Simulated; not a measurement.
Gas-phase electronic energies from the program, PBE0-D4/def2-TZVP geometries. CBS: MP2 limit from def2 TZ/QZ plus the TZ coupled-cluster correction, frozen cores. This one scheme is used for every species. def2 core potentials past Kr. For Te outer-core shells are correlated without core-valence functions, which leaves a few kJ/mol of doubt a bond. One conformer a species, not always the lowest.

Reaction (formal exchange of groups at a Te–C bond): `SC#C[TeH]` + `NBO` → `NB(O)[TeH]` + `C#CS`

```csv
species,CCSD(T)/CBS(def2) energy (Eh)
`SC#C[TeH]`,-742.72190
`NBO`,-157.17416
`NB(O)[TeH]`,-424.91397
`C#CS`,-475.00020
```

**Question.** Work out ΔE.

**Answer.** ΔE = (-424.91397) + (-475.00020) − (-742.72190) − (-157.17416) = -0.01811 Eh = -0.49 eV.

Largest T1 diagnostic among the species: 0.013.

Leaving LDA and LC-ωPBE aside and taking each functional with its dispersion term where it has one, the values, not all of them listed here, spread over 0.11 eV, from r2SCAN0-D4 to B97M-V. LDA lies −0.06 eV from PBE without D4. From r2SCAN to r2SCAN0 (25 % exact exchange), in def2-TZVPP and without D4, ΔE moves by −0.04 eV. At CCSD(T), def2-SVP lies −0.06 eV from the extrapolated value and def2-TZVPP +0.04 eV.

Wall-clock times of runs on species here (5 to 8 atoms): PBE0-D4/def2-TZVPP single point (4 runs), 1.8 to 3.2 s each; PBE0-D4/def2-TZVP vibrational analysis (4 runs), 43 s to 1.8 min each. They ran on 2 threads of AMD EPYC 7R43 or Arm Neoverse V1 (where recorded). Some hosts were shared, so the times are rough. The program was a development build.
